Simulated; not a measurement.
Sm IV, 59 electrons, occupied as [Xe] 4f4 5d1 (not the ground configuration).

All-electron calculation, Dirac Kohn-Sham, PBE, spin-unpolarised, spherical densities, finite nucleus; open shells are shared between the two j in proportion to 2j + 1; Fermi nuclear charge, rms radius 5.0819 fm. Program: a radial shooting solver on a logarithmic mesh with Libxc functionals.

Energy parts (eV):
| part | energy |
|---|---|
| total | -283867.41 |
| kinetic | 307772.69 |
| electron-nucleus | -693272.26 |
| Hartree | 108025.51 |
| exchange-correlation | -6393.36 |

Orbitals (lengths in bohr, moments of r in powers of bohr; r(max) is where P^2 peaks):
| orbital | occ. | eigenvalue (eV) | <r> | r(max) | <r^4> | small-component weight |
|---|---|---|---|---|---|---|
| 1s1/2 | 2 | -46664.71 | 0.02274 | 0.01449 | 1.318e-06 | 5.31e-02 |
| 2s1/2 | 2 | -7655.477 | 0.09650 | 0.08232 | 0.0002115 | 1.17e-02 |
| 2p1/2 | 2 | -7258.489 | 0.08074 | 0.06237 | 0.0001315 | 1.17e-02 |
| 2p3/2 | 4 | -6655.765 | 0.08736 | 0.06800 | 0.0001697 | 1.09e-02 |
| 3s1/2 | 2 | -1710.208 | 0.2546 | 0.2339 | 0.008332 | 3.66e-03 |
| 3p1/2 | 2 | -1539.315 | 0.2442 | 0.2209 | 0.007631 | 3.60e-03 |
| 3p3/2 | 4 | -1417.311 | 0.2570 | 0.2329 | 0.009236 | 3.37e-03 |
| 3d3/2 | 4 | -1120.775 | 0.2287 | 0.1858 | 0.006803 | 3.25e-03 |
| 3d5/2 | 6 | -1094.295 | 0.2327 | 0.1892 | 0.007217 | 3.19e-03 |
| 4s1/2 | 2 | -371.9357 | 0.5771 | 0.5391 | 0.2052 | 1.16e-03 |
| 4p1/2 | 2 | -306.2504 | 0.5906 | 0.5447 | 0.2348 | 1.09e-03 |
| 4p3/2 | 4 | -279.1592 | 0.6188 | 0.5700 | 0.2826 | 1.01e-03 |
| 4d3/2 | 4 | -170.8535 | 0.6576 | 0.5805 | 0.4057 | 8.56e-04 |
| 4d5/2 | 6 | -165.9582 | 0.6674 | 0.5886 | 0.4304 | 8.35e-04 |
| 4f5/2 | 1.71429 | -39.6880 | 0.8508 | 0.5930 | 1.965 | 5.09e-04 |
| 4f7/2 | 2.28571 | -39.0351 | 0.8589 | 0.5973 | 2.049 | 5.02e-04 |
| 5s1/2 | 2 | -74.8560 | 1.354 | 1.233 | 6.138 | 2.66e-04 |
| 5p1/2 | 2 | -56.0552 | 1.494 | 1.334 | 9.468 | 2.19e-04 |
| 5p3/2 | 4 | -51.8675 | 1.571 | 1.400 | 11.55 | 2.00e-04 |
| 5d3/2 | 0.4 | -26.5311 | 2.103 | 1.771 | 41.25 | 1.12e-04 |
| 5d5/2 | 0.6 | -26.0795 | 2.135 | 1.799 | 43.73 | 1.08e-04 |
| 6s1/2 | 0 | -22.9063 | 3.133 | 2.910 | 166.7 | 5.94e-05 |
| 6p1/2 | 0 | -18.2168 | 3.573 | 3.321 | 283.1 | 4.73e-05 |
| 6p3/2 | 0 | -17.4629 | 3.707 | 3.460 | 326.7 | 4.47e-05 |

The highest occupied level is 5d5/2 at -26.080 eV. The density falls to 0.001 e/bohr^3 at r = 3.51 bohr. Summed over all electrons, <r^2> = 38.81 bohr^2, which gives a Langevin (diamagnetic) susceptibility term of -30.7 x 10^-6 cm^3/mol.

The calculation behind this took 0.23 s of wall time on one thread of Arm Neoverse N1. The host was shared with other jobs, which can slow a run.
